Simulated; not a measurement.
BGeH₅SSe. The species carries charge 0 and has multiplicity 1. The bonds changed during the relaxation, so this is another structure than the one it started from.

| atom | x (Å) | y (Å) | z (Å) |
| --- | --- | --- | --- |
| B1 | -0.324 | 1.288 | -0.383 |
| Ge2 | -0.808 | -0.670 | -0.023 |
| S3 | 0.274 | 0.986 | 1.458 |
| Se4 | 0.650 | -2.487 | -0.265 |
| H5 | 0.553 | 1.464 | -1.172 |
| H6 | -1.295 | 1.985 | -0.359 |
| H7 | -1.904 | -1.200 | 0.921 |
| H8 | 1.490 | 0.477 | 1.198 |
| H9 | 1.364 | -1.843 | -1.375 |

Task: List the harmonic frequencies (cm⁻¹, unscaled) at PBE0-D4/def2-TZVP. (Estimate.)

Result: the program gave: 91, 117, 203, 230, 285, 420, 451, 530, 581, 611, 645, 712, 765, 880, 924, 1110, 2133, 2441, 2570, 2676, 2708.

Task: Is this a minimum?

Result: Yes, all 21 modes are real.

Task: Give the ideal-gas thermochemistry at 298.15 K and 1 bar (rigid rotor, harmonic oscillator; point group C1, symmetry number 1).

Result: Zero-point energy 126.1 kJ/mol; H(298) − E = 147.9 kJ/mol; entropy 364.8 J/(mol·K), of which translation 174.9, rotation 119.9, vibration 70.0; G(298) − E = 39.1 kJ/mol. Modes under 100 cm⁻¹ are hindered rotations or soft bends, so the harmonic entropy is rough.

Task: Rotational constants (cm⁻¹)?

Result: 0.145, 0.03604, 0.03181.

Wall times of runs on this molecule (9 atoms): PBE0-D4/def2-TZVP relaxation, 69 s; PBE0-D4/def2-TZVP vibrational analysis, 5.3 min. They ran on 4 threads (processor not recorded). The program was a development build.
